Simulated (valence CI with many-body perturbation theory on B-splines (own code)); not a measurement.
**Ra37+: M1 decay**

Calculated by valence CI with perturbative core correlation (CI+MBPT): five valence electrons over a frozen Dirac-Fock core [Kr] 4d10, radial functions for each j: 7 s, 7 p, 7 d, 7 f, 4 g, 2 h, with the one-electron correlation potential Σ1, the two-electron term Σ2, the three-electron term Σ3, Breit, model QED; selected CI, second order for the rest (own B-spline code, finite nucleus).

No measured spectrum was set against this ion. As an estimate, large intervals hold to a few tenths of a per cent, small ones and those within an open d or f shell to about a per cent. Core correlation moves these levels by up to 8000 cm⁻¹, and in measured spectra 5 to 20 % of such shifts remained as error; rates that hang on mixing are uncertain with them. Among the levels kept, up to 630 cm⁻¹ of a level comes from second order outside the variational space, and about a tenth of that is noise between levels of different J, which matters for small intervals. Only levels of the ground parity were solved; by the run's estimate the other parity begins above the list, which can be wrong where configurations are misplaced.

Lines 51 to 100 of 120 in falling wavelength, among levels below 238060 cm⁻¹, chosen from the decays that carry over 1 % of a level's rate. Wavelengths and rates use the calculated energies. S is in atomic units (e²a₀⁴ for E2 and M2, e²a₀⁶ for E3), for M1 in squared Bohr magnetons. Weak lines are less certain than strong ones. Lines between different terms over intervals too small for the method are left out, as are lines whose strength nearly cancels. Where a level lies close to another of its J and parity, the split of strength between their lines is uncertain.

Levels are named by their leading jj configuration (3d3/2^4 stands for four electrons in 3d with j = 3/2), which in mixed levels can hold well under half, so a name can repeat and another be missing. Letters in brackets count levels of one name in rising energy.

```tsv
λ vac (Å)	Upper	Lower	Type	A (s⁻¹)	S (a.u.)
1795	(4f5/2^4 4f7/2) J=11/2 [b]	(4f5/2^4 4f7/2) J=9/2 [a]	M1	1.27e+03	3.28e+00
1762	(4f5/2^3 4f7/2^2) J=15/2 [a]	(4f5/2^4 4f7/2) J=15/2	M1	6.42e+03	2.08e+01
1755	(4f5/2^3 4f7/2^2) J=13/2 [a]	(4f5/2^4 4f7/2) J=11/2 [a]	M1	2.82e+03	7.92e+00
1705	(4f5/2^3 4f7/2^2) J=13/2 [c]	(4f5/2^4 4f7/2) J=11/2 [b]	M1	1.51e+02	3.87e-01
1623	(4f5/2^3 4f7/2^2) J=9/2 [b]	(4f5/2^4 4f7/2) J=9/2 [b]	M1	3.29e+03	5.21e+00
1618	(4f5/2^3 4f7/2^2) J=9/2 [a]	(4f5/2^4 4f7/2) J=9/2 [a]	M1	2.57e+03	4.04e+00
1608	(4f5/2^3 4f7/2^2) J=3/2 [b]	(4f5/2^3 4f7/2^2) J=5/2 [a]	M1	2.11e+03	1.30e+00
1552	(4f5/2^3 4f7/2^2) J=5/2 [a]	(4f5/2^4 4f7/2) J=3/2 [a]	M1	5.16e+03	4.29e+00
1538	(4f5/2^3 4f7/2^2) J=5/2 [d]	(4f5/2^3 4f7/2^2) J=5/2 [a]	M1	5.32e+02	4.30e-01
1529	(4f5/2^3 4f7/2^2) J=7/2 [a]	(4f5/2^4 4f7/2) J=7/2 [b]	M1	3.84e+03	4.08e+00
1491	(4f5/2^4 4f7/2) J=5/2	(4f5/2^5) J=5/2	M1	7.70e+03	5.68e+00
1466	(4f5/2^4 4f7/2) J=9/2 [b]	(4f5/2^4 4f7/2) J=7/2 [a]	M1	9.54e+02	1.12e+00
1441	(4f5/2^3 4f7/2^2) J=11/2 [a]	(4f5/2^4 4f7/2) J=9/2 [a]	M1	5.91e+03	7.87e+00
1440	(4f5/2^3 4f7/2^2) J=11/2 [b]	(4f5/2^4 4f7/2) J=9/2 [b]	M1	1.48e+03	1.97e+00
1433	(4f5/2^3 4f7/2^2) J=5/2 [a]	(4f5/2^4 4f7/2) J=5/2	M1	2.44e+02	1.60e-01
1381	(4f5/2^4 4f7/2) J=3/2 [a]	(4f5/2^5) J=5/2	M1	4.37e+03	1.71e+00
1377	(4f5/2^3 4f7/2^2) J=3/2 [a]	(4f5/2^4 4f7/2) J=1/2	M1	9.55e+03	3.70e+00
1362	(4f5/2^3 4f7/2^2) J=17/2 [a]	(4f5/2^4 4f7/2) J=15/2	M1	6.95e+03	1.17e+01
1305	(4f5/2^3 4f7/2^2) J=5/2 [b]	(4f5/2^4 4f7/2) J=3/2 [a]	M1	1.75e+03	8.65e-01
1257	(4f5/2^3 4f7/2^2) J=7/2 [c]	(4f5/2^4 4f7/2) J=9/2 [b]	M1	2.49e+03	1.47e+00
1253	(4f5/2^3 4f7/2^2) J=15/2 [b]	(4f5/2^4 4f7/2) J=13/2	M1	4.21e+03	4.91e+00
1238	(4f5/2^3 4f7/2^2) J=9/2 [b]	(4f5/2^4 4f7/2) J=7/2 [b]	M1	4.37e+03	3.08e+00
1234	(4f5/2^4 4f7/2) J=3/2 [b]	(4f5/2^4 4f7/2) J=1/2	M1	3.37e+01	9.39e-03
1231	(4f5/2^3 4f7/2^2) J=3/2 [a]	(4f5/2^4 4f7/2) J=3/2 [a]	M1	4.27e+03	1.18e+00
1226	(4f5/2^3 4f7/2^2) J=5/2 [a]	(4f5/2^4 4f7/2) J=7/2 [a]	M1	3.82e+03	1.57e+00
1220	(4f5/2^3 4f7/2^2) J=5/2 [b]	(4f5/2^4 4f7/2) J=5/2	M1	1.44e+04	5.83e+00
1213	(4f5/2^3 4f7/2^2) J=9/2 [c]	(4f5/2^4 4f7/2) J=7/2 [b]	M1	3.06e+03	2.03e+00
1199	(4f5/2^3 4f7/2^2) J=7/2 [a]	(4f5/2^4 4f7/2) J=9/2 [a]	M1	1.57e+03	8.02e-01
1195	(4f5/2^3 4f7/2^2) J=1/2	(4f5/2^4 4f7/2) J=1/2	M1	2.70e+03	3.42e-01
1182	(4f5/2^3 4f7/2^2) J=9/2 [b]	(4f5/2^4 4f7/2) J=11/2 [a]	M1	4.58e+02	2.81e-01
1160	(4f5/2^3 4f7/2^2) J=11/2 [b]	(4f5/2^4 4f7/2) J=13/2	M1	6.22e+02	4.32e-01
1159	(4f5/2^3 4f7/2^2) J=9/2 [c]	(4f5/2^4 4f7/2) J=11/2 [a]	M1	1.06e+03	6.11e-01
1155	(4f5/2^3 4f7/2^2) J=3/2 [a]	(4f5/2^4 4f7/2) J=5/2	M1	7.14e+02	1.63e-01
1137	(4f5/2^3 4f7/2^2) J=5/2 [c]	(4f5/2^4 4f7/2) J=7/2 [b]	M1	4.55e+03	1.49e+00
1115	(4f5/2^3 4f7/2^2) J=7/2 [b]	(4f5/2^4 4f7/2) J=9/2 [a]	M1	6.02e+03	2.48e+00
1115	(4f5/2^4 4f7/2) J=3/2 [b]	(4f5/2^4 4f7/2) J=3/2 [a]	M1	2.08e+03	4.27e-01
1084	(4f5/2^3 4f7/2^2) J=1/2	(4f5/2^4 4f7/2) J=3/2 [a]	M1	1.33e+04	1.26e+00
1082	(4f5/2^3 4f7/2^2) J=11/2 [b]	(4f5/2^4 4f7/2) J=11/2 [a]	M1	1.08e+03	6.10e-01
1077	(4f5/2^3 4f7/2^2) J=9/2 [a]	(4f5/2^4 4f7/2) J=7/2 [a]	M1	1.61e+04	7.46e+00
1067	(4f5/2^3 4f7/2^2) J=5/2 [b]	(4f5/2^4 4f7/2) J=7/2 [a]	M1	4.67e+03	1.26e+00
1063	(4f5/2^3 4f7/2^2) J=13/2 [c]	(4f5/2^4 4f7/2) J=13/2	M1	9.58e+02	5.98e-01
1053	(4f5/2^4 4f7/2) J=3/2 [b]	(4f5/2^4 4f7/2) J=5/2	M1	4.81e+02	8.32e-02
1041	(4f5/2^3 4f7/2^2) J=13/2 [b]	(4f5/2^4 4f7/2) J=11/2 [a]	M1	2.16e+03	1.27e+00
1026	(4f5/2^3 4f7/2^2) J=5/2 [d]	(4f5/2^4 4f7/2) J=7/2 [b]	M1	8.32e+02	2.00e-01
998.0	(4f5/2^3 4f7/2^2) J=13/2 [c]	(4f5/2^4 4f7/2) J=11/2 [a]	M1	3.88e+02	2.00e-01
995.5	(4f5/2^3 4f7/2^2) J=9/2 [c]	(4f5/2^4 4f7/2) J=9/2 [a]	M1	4.52e+02	1.65e-01
987.5	(4f5/2^3 4f7/2^2) J=13/2 [b]	(4f5/2^4 4f7/2) J=15/2	M1	5.92e+02	2.96e-01
984.5	(4f5/2^3 4f7/2^2) J=17/2 [b]	(4f5/2^4 4f7/2) J=15/2	M1	3.93e+00	2.50e-03
973.6	(4f5/2^3 4f7/2^2) J=7/2 [a]	(4f5/2^4 4f7/2) J=5/2	M1	4.71e+03	1.29e+00
958.1	(4f5/2^4 4f7/2) J=7/2 [b]	(4f5/2^5) J=5/2	M1	3.92e+02	1.02e-01
```

Run time: the run behind this took 18 min on one thread of Intel Xeon Platinum 8259CL (Skylake/Cascade Lake). The host was shared with other jobs, which can slow a run.
